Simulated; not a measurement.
Values are calculated unless marked as measured or tabulated.
Sg89+, configuration [Ne] 3s2 3p5 (the NIST ground configuration). Code: a radial shooting solver on a logarithmic mesh with Libxc functionals. Model: scalar-relativistic Kohn-Sham, PBE, spin-polarised, spherical densities, finite nucleus; open shells are filled with parallel spins first (spin-orbit coupling, left out, can overturn this in heavy ions); Fermi nuclear charge, rms radius 5.97 fm (estimated from 0.836 A^(1/3) + 0.57 fm).

Radial electron density D(r) = 4 pi r^2 rho(r):

```
   r/bohr * D(r) (the largest magnitude, 197, reaches the edge; | marks zero)
0.0008982 |           *
 0.001106 |              *
 0.001373 |                  *
 0.001703 |                      *
 0.002097 |                          *
 0.002603 |                               *
 0.003205 |                                    *
 0.003977 |                                        *
 0.004936 |                                           *
 0.006078 |                                            *
 0.007543 |                                           *
 0.009287 |                                         *
  0.01153 |                                      *
  0.01431 |                                    *
  0.01761 |                                       *
  0.02186 |                                             *
  0.02691 |                                                   *
   0.0334 |                                                      *
  0.04146 |                                                *
  0.05104 |                                   *
  0.06335 |                       *
  0.07799 |                   *
   0.0968 |                     *
   0.1201 |                    *
   0.1479 |            *
   0.1836 |    *
    0.226 |*
   0.2805 *
   0.3482 *
```

D(r) has 3 maxima, at r = 0.00613, 0.0321, 0.102 bohr, and minima at 0.0141, 0.0768 bohr, inside which lie 1.84, 10.42 electrons.

Time and hardware: the run behind this took 0.09 s on one thread (processor not recorded).
